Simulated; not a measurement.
Program: an electronic-structure code.

Input:

```yaml
accuracy: low
crystal:
  lattice:
    - [7.217652, 0.0, 0.0]
    - [0.0, 7.217652, 0.0]
    - [0.0, 0.0, 7.217652]
  atoms:
    - { symbol: O, position: [0.51291019, 0.33348497, 0.28982629], spin: 1.0 }
    - { symbol: O, position: [0.442343, 0.22793161, 0.17626614], spin: 1.0 }
    - { symbol: O, position: [0.51511114, 0.75239437, 0.15822756], spin: 1.0 }
    - { symbol: O, position: [0.6260215, 0.8386585, 0.06326205], spin: 1.0 }
    - { symbol: O, position: [0.08350952, 0.70633619, 0.13593588], spin: 1.0 }
    - { symbol: O, position: [0.0786928, 0.84207789, 0.24943611], spin: 1.0 }
    - { symbol: O, position: [1.04625315, 1.00378815, 0.58649066], spin: 1.0 }
    - { symbol: O, position: [0.89853649, 1.08019481, 0.62543067], spin: 1.0 }
    - { symbol: O, position: [1.01599537, 0.30481979, 0.14904477], spin: 1.0 }
    - { symbol: O, position: [0.84787055, 0.29565121, 0.16122427], spin: 1.0 }
    - { symbol: O, position: [0.43966715, 0.90300187, 0.58173302], spin: 1.0 }
    - { symbol: O, position: [0.54627577, 0.7865683, 0.61790163], spin: 1.0 }
    - { symbol: O, position: [0.4760241, 0.35990613, 0.81009839], spin: 1.0 }
    - { symbol: O, position: [0.3835685, 0.34377867, 0.67179339], spin: 1.0 }
    - { symbol: O, position: [0.06615966, 0.46278546, 0.8231548], spin: 1.0 }
    - { symbol: O, position: [-0.00977104, 0.5314917, 0.69039527], spin: 1.0 }
magnetization:
  spin_polarized: true
basis:
  ecutwfc: 420.0
kpoints:
  mp_grid: { grid: [1, 1, 1] }
hamiltonian:
  xc: pbe
scf:
  occupations: { method: fermi_dirac, width: 0.02 }
  lower_state_search: "off"
  max_iter: 50
md:
  timestep: 1
  n_steps: 25
  ensemble: nvt_langevin
  temperature: 700.0
  initial_velocities: maxwell_boltzmann
  seed: 572560
  friction: 0.05
  masses: [{ species: O, mass: 0.0 }]
```

Launched with:

```bash
$ dft run input.yaml --threads 1 --pin off --max-ram 3072MiB --backend cpu --events-out ev --progress --plain --runs-dir out
```

Question: Does this input run?

Answer: The input was rejected before any iteration.

```
Error: invalid value for `md.masses[].mass`: must be finite and > 0; got 0 u
```

Timing: the PBE dynamics run behind this (16 atoms in its input) lasted 0.02 s of wall time on one thread of Arm Neoverse V2. The host was shared with other jobs. The program was a development build.
